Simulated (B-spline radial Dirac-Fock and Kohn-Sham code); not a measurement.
Compton profile of Fm⁸⁷⁺

System: fermium as Fm⁸⁷⁺ in the configuration [Ne] 3s2 3p1.

The run's input, task.json:

```json
{"items": [{
  "Z": 100,
  "q": 87,
  "cfg": [[1, 0, 2], [2, 0, 2], [2, 1, 6], [3, 0, 2], [3, 1, 1]],
  "A": 257,
  "rrms": 5.8852,
  "do": ["scatter"],
  "s": [0.0, 0.06, 0.08, 0.1, 0.12, 0.15, 0.18, 0.23, 0.28, 0.34, 0.43, 0.53, 0.65, 0.8, 0.99, 1.22, 1.51, 1.86, 2.3, 2.84, 3.51, 4.34, 5.35],
  "pz": [0, 0.1, 0.14, 0.21, 0.3, 0.43, 0.62, 0.9, 1.3, 1.9, 2.7, 3.9, 5.6, 8.1, 12.0, 17.0, 24.0, 35.0, 50.0, 73.0, 110.0],
  "hv_scatter": [1000, 2000, 5000, 8047.8, 10000, 20000, 50000, 200000]
}]}
```

Run with: `python xray_run.py task.json out`

Model: the impulse approximation on Dirac-Fock densities. Program: a radial B-spline solver. pz is in atomic units of momentum; subshell profiles are per electron, for a selection of subshells; open shells are spread over both j values by their weights.

| pz | J total | J 1s1/2 | J 2s1/2 | J 3p1/2 | J 3p3/2 |
| --- | --- | --- | --- | --- | --- |
| 0 | 0.2572 | 0.00646 | 0.0230 | 0.0272 | 0.0303 |
| 0.9 | 0.2563 | 0.00646 | 0.0230 | 0.0272 | 0.0303 |
| 1.3 | 0.2553 | 0.00646 | 0.0229 | 0.0272 | 0.0303 |
| 1.9 | 0.2532 | 0.00646 | 0.0228 | 0.0272 | 0.0303 |
| 2.7 | 0.2493 | 0.00645 | 0.0227 | 0.0271 | 0.0302 |
| 3.9 | 0.2412 | 0.00644 | 0.0223 | 0.0270 | 0.0300 |
| 5.6 | 0.2263 | 0.00642 | 0.0215 | 0.0266 | 0.0293 |
| 8.1 | 0.2005 | 0.00637 | 0.0199 | 0.0250 | 0.0268 |
| 12 | 0.1617 | 0.00627 | 0.0168 | 0.0200 | 0.0196 |
| 17 | 0.1264 | 0.00608 | 0.0123 | 0.0116 | 0.00948 |
| 24 | 0.09575 | 0.00573 | 0.00687 | 0.00372 | 0.00265 |
| 35 | 0.05890 | 0.00505 | 0.00217 | 0.00119 | 0.00169 |
| 50 | 0.02868 | 0.00402 | 0.000637 | 0.00104 | 0.00108 |
| 73 | 0.01185 | 0.00264 | 0.000544 | 0.000445 | 0.000271 |
| 110 | 0.004259 | 0.00126 | 0.000330 | 9.56e-05 | 3.22e-05 |

J(0) = 0.2572. The 3s1/2 subshell gives the largest part, 36 %.

Mean momentum ⟨p⟩ by subshell (a.u.): 1s1/2 132, 2s1/2 47.6, 2p1/2 60.9, 2p3/2 46.3, 3s1/2 25.2, 3p1/2 29.7, 3p3/2 25.5.

Values without a named source are computed, but for edge energies of neutral atoms, which are taken from tables.
